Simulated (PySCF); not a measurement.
Input for PySCF:
```python
from pyscf import gto, scf, dft

mol = gto.Mole()
mol.atom = '''
    B     0.98106325   -1.05992046   -0.04989976
    N     1.37494395    0.29061409    0.18228070
    B     0.39244819    1.28444706    0.30957374
    N    -0.96506531    1.03622627    0.05511563
    B    -1.40209965   -0.30055796   -0.17940997
    N    -0.38755264   -1.27096670   -0.32061857
    H     1.78919192   -1.90645476   -0.03050713
    H     2.35520248    0.48796067    0.32713174
    H     0.70048702    2.32894591    0.76549555
    H    -1.66024944    1.76742990    0.10891670
    H    -2.54768103   -0.52456909   -0.26618943
    H    -0.65029188   -2.16427148   -0.72361180
'''
mol.basis = 'def2-sv(p)'
mol.charge = 1
mol.spin = 1
mol.verbose = 4
mol.build()

mf = dft.UKS(mol)
mf.xc = 'bhandhlyp'
mf = mf.density_fit(auxbasis='def2-universal-jkfit')
mf.kernel()
```

Question: Give the nuclear repulsion energy at the level DF-BHANDHLYP/def2-SV(P) (PySCF).

Answer: 200.0178 Eh

Question: What <S^2> does DF-BHANDHLYP/def2-SV(P) give?

Answer: 0.775

Question: Give the Mulliken (on the basis functions themselves) charges in atom order at the level DF-BHANDHLYP/def2-SV(P).

Answer: B1 -0.05, N2 -0.20, B3 0.00, N4 -0.20, B5 -0.05, N6 -0.03, H7 0.18, H8 0.33, H9 0.15, H10 0.33, H11 0.18, H12 0.36

Question: What is the computed total energy (DF-BHANDHLYP/def2-SV(P))?

Answer: -241.963398 Ha

Question: Predict the number of basis functions from DF-BHANDHLYP/def2-SV(P).

Answer: 96

Question: What is the computed HOMO energy (DF-BHANDHLYP/def2-SV(P))?

Answer: -14.72 eV

These values belong to the state on which the SCF converged, which isn't shown to be the lowest.
